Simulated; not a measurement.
Breaking the Si2–H4 bond in Cl2H2Si (SMILES Cl[SiH2]Cl) (multiplicity 1 held, fragments rigid). Energies count from the point at 1.470 Å.
Geometry at that point (charge 0, multiplicity 1):
| atom | x (Å) | y (Å) | z (Å) |
|---|---|---|---|
| Cl | -1.6761 | 0.4337 | -0.0037 |
| Si | -0.0115 | -0.7660 | 0.0237 |
| Cl | 1.6883 | 0.3828 | -0.0216 |
| H | -0.0165 | -1.5412 | 1.2727 |
| H | -0.0307 | -1.6168 | -1.1749 |

R- and RO- levels are restricted; in cc, def2 and unpolarised 6-31G sets they are followed outwards from rest. Unrestricted levels (U-) break spin symmetry where that is lower. Levels need not reach the same state.

Correlated levels freeze the cores.

Run with an electronic-structure code. Values without a source in brackets are computed.

Q: One of these levels gives 179.66 kcal/mol for the energy at R = 4.704 Å. Which one is it?
(A) U-MP2/cc-pV(D+d)Z
(B) R-HF/cc-pV(D+d)Z
(C) R-CCSD/cc-pV(D+d)Z

A: B, R-HF/cc-pV(D+d)Z. The others give 90.08 (U-MP2/cc-pV(D+d)Z), 104.07 (R-CCSD/cc-pV(D+d)Z). This far out, restricted CCSD ends too high, and R-HF far more so: that is a failure of these methods on a closed-shell determinant, not the bond's true energy.

Doubts at one or more of the structures used: a restricted determinant that unrestricted orbitals would lower (R-HF/cc-pV(D+d)Z, R-CCSD/cc-pV(D+d)Z); a spin-contaminated determinant (U-MP2/cc-pV(D+d)Z); other coupled-cluster roots lie near (R-CCSD/cc-pV(D+d)Z).
